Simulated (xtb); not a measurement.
xtb input:

```bash
xtb mol.xyz --gfn 2 --sp --chrg 1 --uhf 0
```
mol.xyz:
```
6

Si    -1.50778772     0.13774757     0.35054881
As     0.78599117    -0.10273817    -0.21715900
H     -2.31214413    -0.74463328    -0.52616254
H     -1.95116584     1.54029198     0.15906993
H     -1.74116208    -0.24603510     1.76427665
H      1.17579141     0.91227013     0.86137954
```

Task: What final total energy does it print?

Result: -5.64169 Eh (GFN2-xTB).

This state (charge 1, singlet) is run at the relaxed geometry of the species with charge 0 and multiplicity 2.
